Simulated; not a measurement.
Reaction (substitution at a C–O bond): `CC[O][Zr]([OH])([O]CC)[O]CC` + `C[NH][AlH2]` → `CC[N](C)[AlH2]` + `CC[O][Zr]([OH])([OH])[O]CC`

Computed with an electronic-structure code on PBE0-D4/def2-TZVP structures; ΔE is electronic, products minus reactants. CCSD(T)/CBS adds triple-zeta CCSD(T) − MP2 to the extrapolated MP2 energy (def2 sets, frozen cores). def2 core potentials past Kr. For Zr outer-core shells are correlated without core-valence functions, which leaves a few kJ/mol of doubt a bond. One conformer a species, not always the lowest.

| species | HF/CBS(def2) energy (Eh) |
| --- | --- |
| `CC[O][Zr]([OH])([O]CC)[O]CC` | -583.02785 |
| `C[NH][AlH2]` | -337.80223 |
| `CC[N](C)[AlH2]` | -415.89055 |
| `CC[O][Zr]([OH])([OH])[O]CC` | -504.93581 |

Q: Work out ΔE.

A: ΔE = (-415.89055) + (-504.93581) − (-583.02785) − (-337.80223) = 0.00372 Eh = +2.3 kcal/mol. CCSD(T)/CBS gives -1.8 kcal/mol.

Largest T1 diagnostic among the species: 0.015.

From BLYP to BHLYP (50 % exact exchange), in def2-TZVPP and without D4, ΔE moves by −0.9 kcal/mol. Leaving LDA and LC-ωPBE aside and taking each functional with its dispersion term where it has one, the values, not all of them listed here, spread over 2.0 kcal/mol, from revPBE-D4 to BHLYP-D4. LDA lies −2.8 kcal/mol from PBE without D4.

Wall-clock times of runs on species here (9 to 27 atoms): revPBE-D4/def2-TZVPP single point (4 runs), 1.4 to 14 s each on 2 to 11 threads, plus one NVIDIA H100 GPU for 2 of the runs; PBE0-D4/def2-TZVP vibrational analysis (2 runs), 86 s to 3 min each on 2 to 4 threads. The processor was AMD EPYC 7R13 (where recorded). Some hosts and some GPUs were shared, so the times are rough. The program was a development build.
